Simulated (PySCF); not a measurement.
Computed magnetic data of one metal complex (SC-NEVPT2 in the d shell, PySCF, with spin-orbit coupling):

```json
{"T / K": "2", "χT / cm³ K mol⁻¹": "2.165", "μeff / μB": "4.16"}
{"T / K": "5", "χT / cm³ K mol⁻¹": "2.468", "μeff / μB": "4.44"}
{"T / K": "10", "χT / cm³ K mol⁻¹": "2.743", "μeff / μB": "4.68"}
{"T / K": "20", "χT / cm³ K mol⁻¹": "2.892", "μeff / μB": "4.81"}
{"T / K": "30", "χT / cm³ K mol⁻¹": "2.928", "μeff / μB": "4.84"}
{"T / K": "50", "χT / cm³ K mol⁻¹": "2.949", "μeff / μB": "4.86"}
{"T / K": "75", "χT / cm³ K mol⁻¹": "2.957", "μeff / μB": "4.86"}
{"T / K": "100", "χT / cm³ K mol⁻¹": "2.960", "μeff / μB": "4.87"}
{"T / K": "150", "χT / cm³ K mol⁻¹": "2.964", "μeff / μB": "4.87"}
{"T / K": "200", "χT / cm³ K mol⁻¹": "2.967", "μeff / μB": "4.87"}
{"T / K": "250", "χT / cm³ K mol⁻¹": "2.969", "μeff / μB": "4.87"}
{"T / K": "300", "χT / cm³ K mol⁻¹": "2.972", "μeff / μB": "4.88"}
```

Powder magnetisation at 2 K: 0.90 μB at 0.5 T, 1.52 μB at 1 T, 2.12 μB at 2 T, 2.41 μB at 3 T, 2.79 μB at 5 T, 3.09 μB at 7 T.

Problem. Which of these complexes, all computed at model or optimised geometries, gave the data?
A. [Fe(NCS)6]4- (d6, octahedral)
B. [Mn(H2O)6]3+ (d4, octahedral)
C. Cr(CH3)2 (d4, linear)
D. FeF2 (d6, linear)

Solution. B. [Mn(H2O)6]3+ (d4, octahedral) has NEVPT2: 2S+1 = 5, 4.88 μB at 300 K, 4.68 μB at 10 K, 3.09 μB at 7 T. The others: Cr(CH3)2 (d4, linear) has NEVPT2: 2S+1 = 5, 4.70 μB at 300 K, 4.13 μB at 10 K, 2.60 μB at 7 T; [Fe(NCS)6]4- (d6, octahedral) has NEVPT2: 2S+1 = 5, 5.68 μB at 300 K, 5.08 μB at 10 K, 3.63 μB at 7 T; FeF2 (d6, linear) has NEVPT2: 2S+1 = 5, 6.23 μB at 300 K, 6.05 μB at 10 K, 3.05 μB at 7 T.

Cost: 4 timed runs behind this (inputs of 3 to 19 atoms) took 5.8 s to 2.6 min of wall time each, on one thread of Arm Neoverse V1 or Arm Neoverse V2. The hosts were shared with other jobs, which can slow a run.
